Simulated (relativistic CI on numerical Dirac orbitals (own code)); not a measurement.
Calculated at this level of theory: Dirac-Coulomb-Breit CI, KLI orbitals optimised for each configuration, a model potential for QED, unscaled Slater integrals (own radial code, finite nucleus).

Configuration list (outside the closed core [Kr] 4d10 4f14): 5s2 5p6 5d4, 5s2 5p6 5d3 5f, 5s2 5p5 5d5, 5s2 5p6 5d3 6s, 5s2 5p6 5d3 5g, 5s 5p6 5d5, 5s2 5p5 5d4 5f, 5s2 5p6 5d3 6p, 5s2 5p6 5d2 5f 6s, 5s2 5p5 5d4 5g, 5s 5p6 5d4 5f, 5s2 5p6 5d2 6s 6p, 5s2 5p6 5d3 6d, 5s2 5p6 5d2 5f 5g, 5s2 5p6 5d3 7s, 5s2 5p6 5d2 6s2, 5s2 5p6 5d 5f 6s2, 5s2 5p6 5d 5g 6s2, 5s2 5p5 5d2 5f 6s2, 5p6 5d6, 5p5 5d7, 5p5 5d6 5f. Double excitations out of closed p, d and f shells are left out; levels of such configurations are missing from the list, as are those of other unlisted configurations, and high levels can miss mixing partners. These lack a partner that the ground configuration has and come out too high: 5s2 5p5 5d4 5g.

At this charge energies of transitions that change n are usually good to better than 1 %, and those within a shell (Δn = 0) to a few per cent. Terms inside the open d or f shell come out 10 to 20 % too wide with unscaled integrals.

Outline of the computed level scheme of No XXXI. Lowest level of each configuration: 5s2 5p6 5d4 3P_0 at 0.000 eV; 5s2 5p5 5d5 5D°_4 at 153.196 eV.

Some strong electric-dipole decays among the lowest 45 levels: 5s2 5p5 5d5 3D°_1 → 5s2 5p6 5d4 3P_0 (1.9e+11 s⁻¹); 5s2 5p5 5d5 5P°_2 → 5s2 5p6 5d4 5D_1 (1.6e+10 s⁻¹); 5s2 5p5 5d5 5D°_3 → 5s2 5p6 5d4 5D_2 (7.0e+09 s⁻¹).

LS names give the leading component of a level, which can be under half, so a name can repeat, a term be missing and a line seem to break the LS rules.

Cost: the calculation behind this took 18 s of wall time on one thread of Arm Neoverse V2. The host was shared with other jobs.
